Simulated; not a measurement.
Reading a saddle point

A first-order saddle point of AlH3Cl2O, closed shell, PBE0-D4/def2-TZVP, with one imaginary mode of 1246i cm⁻¹:

```
7
angstrom
Al -0.5527 -0.3229 -0.1090
O 0.7492 0.9370 -0.3088
Cl 0.0237 -2.1933 -0.8450
Cl -2.5105 0.3444 -0.3383
H 0.6592 0.5444 0.8595
H 0.0541 -0.0550 1.5025
H 1.5771 0.7453 -0.7608
```

Basis: def2-TZVPP and def2-QZVPP; cores frozen in the correlated methods. Extrapolation: Hartree–Fock as exp(−7.88 √X), correlation as X^−2.97.

Problem. Which contacts change along the imaginary mode, and what lies on either side? (A judgement: the text doesn't fix the answer.)

Solution. The calculation gives: The step is AlHCl₂O ([OH][Al]([Cl])[Cl]) + H₂ → AlHCl₂ ([Cl][AlH][Cl]) + H₂O (still joined by a long Al–O bond), with the molecules in contact on both sides. Shortening one way: Al1–H6, O2–H5; lengthening the same way: Al1–O2, H5–H6.
```tsv
pair	one side (Å)	saddle (Å)	other side (Å)
Al1–H6	2.31	1.74	1.58
O2–H5	2.62	1.24	0.96
Al1–O2	1.68	1.82	1.97
H5–H6	0.76	1.07	2.77
```

Problem. Which side is lower, and how far does the saddle lie above each? (To be estimated.)

Solution. The calculation gives: The side with Al1–O2, H5–H6 short is lower by 4.16 kcal/mol; the saddle lies 25.18 kcal/mol above it and 21.02 kcal/mol above the other (CCSD(T) at an estimated basis limit (MP2 extrapolated from triple and quadruple zeta, plus CCSD(T) − MP2 in triple zeta); electronic energies).

T1 diagnostic: at most 0.011.

Labels in which every atom is bracketed show which atoms are joined, not bond orders.

For scale, one of the runs: CCSD(T)/def2-TZVPP, 199 basis functions, launched by `dft run in.yaml --threads 3 --pin off --events-out ev --progress --plain --max-ram 6092MiB`. The run took 28 s on 3 CPU threads of an Intel Xeon (shared host), with 2.4 GiB of host memory at its peak.
